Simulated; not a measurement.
Task: The radium ion Ra34+, 54 electrons, occupied as [Kr] 4d10 4f8. Method: Dirac Kohn-Sham, BLYP, spin-unpolarised, spherical densities, finite nucleus; open shells fill j = l - 1/2 first; Fermi nuclear charge, rms radius 5.7211 fm; computed with a radial shooting solver on a logarithmic mesh with Libxc functionals. Some entries of the table are withheld. Estimate them.

orbital  occ.  eigenvalue (eV)  r(max) (bohr)
1s1/2       2        -105112.2       0.008784
2s1/2       2        -20272.07        0.05190
2p1/2       2        -19579.86        0.03742
2p3/2       4        -16502.47        0.04585
3s1/2       2        -5906.999         0.1460
3p1/2       2        -5590.825         0.1355
3p3/2       4        -4885.976         0.1522
3d3/2       4        -4373.611         0.1175
3d5/2       6        -4227.168         0.1220
4s1/2       2              (1)         0.3215
4p1/2       2        -2117.883            (2)
4p3/2       4        -1922.294            (3)
4d3/2       4        -1694.014         0.3339
4d5/2       6        -1655.747         0.3425
4f5/2       6        -1364.094         0.2868
4f7/2       2        -1353.536         0.2903
5s1/2       0              (4)         0.6203
5p1/2       0        -1093.489         0.6291
5p3/2       0        -1025.202         0.6768

Result: 
(1) 4s1/2 eigenvalue (eV): -2259.376
(2) 4p1/2 r(max) (bohr): 0.3171
(3) 4p3/2 r(max) (bohr): 0.3478
(4) 5s1/2 eigenvalue (eV): -1156.092

Time and hardware: the run behind this needed 0.11 s of wall time on one thread (processor not recorded).
